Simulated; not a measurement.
The numbers below are computed, except where a source is named.
W3+, 71 electrons, occupied as [Xe] 4f14 5d(up 2, down 1) (spins set by hand, not the high-spin state).

Level of theory: scalar-relativistic Kohn-Sham, BLYP, spin-polarised, spherical densities, point nucleus (a radial shooting solver on a logarithmic mesh with Libxc functionals).

Energy parts (eV):
| part | energy |
|---|---|
| total | -439236.29 |
| kinetic | 484093.33 |
| electron-nucleus | -1084037.65 |
| Hartree | 169492.55 |
| exchange-correlation | -8784.53 |

Orbitals (lengths in bohr, moments of r in powers of bohr):
| orbital | occ. | eigenvalue (eV) | <1/r> | <r^2> |
|---|---|---|---|---|
| 1s down | 1 | -69534.66 | 87.12 | 0.0004628 |
| 1s up | 1 | -69534.66 | 87.12 | 0.0004628 |
| 2s up | 1 | -12025.59 | 20.37 | 0.007117 |
| 2s down | 1 | -12025.54 | 20.37 | 0.007117 |
| 2p up | 3 | -10519.95 | 18.45 | 0.005891 |
| 2p down | 3 | -10519.91 | 18.45 | 0.005891 |
| 3s up | 1 | -2791.631 | 7.541 | 0.04621 |
| 3s down | 1 | -2791.617 | 7.541 | 0.04621 |
| 3p up | 3 | -2345.875 | 6.961 | 0.04699 |
| 3p down | 3 | -2345.859 | 6.961 | 0.04698 |
| 3d up | 5 | -1833.415 | 6.577 | 0.03897 |
| 3d down | 5 | -1833.382 | 6.577 | 0.03897 |
| 4s up | 1 | -598.6779 | 3.205 | 0.2281 |
| 4s down | 1 | -598.6320 | 3.205 | 0.2281 |
| 4p up | 3 | -452.4844 | 2.911 | 0.2599 |
| 4p down | 3 | -452.4417 | 2.911 | 0.2599 |
| 4d up | 5 | -267.3015 | 2.590 | 0.3031 |
| 4d down | 5 | -267.2506 | 2.590 | 0.3030 |
| 5s up | 1 | -108.0641 | 1.256 | 1.272 |
| 5s down | 1 | -107.6026 | 1.259 | 1.267 |
| 5p up | 3 | -71.9637 | 1.060 | 1.732 |
| 5p down | 3 | -71.3598 | 1.063 | 1.725 |
| 4f up | 7 | -62.1319 | 2.085 | 0.4626 |
| 4f down | 7 | -62.0222 | 2.087 | 0.4601 |
| 5d up | 2 | -31.4014 | 0.7284 | 3.594 |
| 5d down | 1 | -30.6856 | 0.7270 | 3.631 |

The highest occupied level is 5d down at -30.686 eV. The density falls to 0.001 e/bohr^3 at r = 3.44 bohr. Spin moment in Bohr magnetons: 1. Summed over all electrons, <r^2> = 36.05 bohr^2, which gives a Langevin (diamagnetic) susceptibility term of -28.5 x 10^-6 cm^3/mol.

Cost: the calculation behind this took 0.42 s of wall time on one thread (processor not recorded).
